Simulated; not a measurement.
All-electron atom: Cm XLIV in [Kr] 4d10 4f7. Method: Dirac Kohn-Sham, PBE, spin-unpolarised, spherical densities, point nucleus; open shells are shared between the two j in proportion to 2j + 1; computed with a radial shooting solver on a logarithmic mesh with Libxc functionals.

Normalised radial functions P(r) = r R(r) (large component), r in bohr:

r	4p1/2	4d3/2	4f7/2
0.001362	0.0936	0.0004	0.0000
0.001731	0.1163	0.0007	0.0000
0.0022	0.1455	0.0012	0.0000
0.002797	0.1831	0.0021	0.0000
0.003585	0.2334	0.0037	0.0000
0.004557	0.2959	0.0064	0.0000
0.005793	0.3749	0.0111	0.0001
0.007364	0.4720	0.0194	0.0002
0.009362	0.5868	0.0340	0.0004
0.0119	0.7133	0.0591	0.0009
0.01513	0.8362	0.1016	0.0022
0.01923	0.9264	0.1713	0.0053
0.02445	0.9376	0.2811	0.0121
0.03108	0.8098	0.4437	0.0270
0.03951	0.4878	0.6645	0.0581
0.05023	-0.0395	0.9264	0.1197
0.06386	-0.6823	1.1698	0.2343
0.08118	-1.2106	1.2782	0.4298
0.1032	-1.2980	1.0957	0.7298
0.1312	-0.7039	0.5055	1.1290
0.1681	0.5070	-0.4734	1.5754
0.2137	1.6862	-1.4560	1.8992
0.2717	2.1973	-2.0152	1.9519
0.3454	1.8327	-1.8864	1.6542
0.4391	1.0279	-1.2478	1.1073
0.5582	0.3745	-0.5652	0.5512
0.7096	0.0818	-0.1630	0.1878
0.902	0.0095	-0.0267	0.0391

4p1/2: eigenvalue -3069.8 eV, 2 radial nodes at r = 0.0495, 0.153 bohr, <r> = 0.285 bohr, 90 % of the charge inside 0.411 bohr. 4d3/2: eigenvalue -2474.6 eV, 1 radial node at r = 0.150 bohr, <r> = 0.307 bohr, 90 % of the charge inside 0.450 bohr. 4f7/2: eigenvalue -2055.8 eV, 0 radial nodes, <r> = 0.294 bohr, 90 % of the charge inside 0.441 bohr.

The calculation behind this took 0.1 s on one thread (processor not recorded).
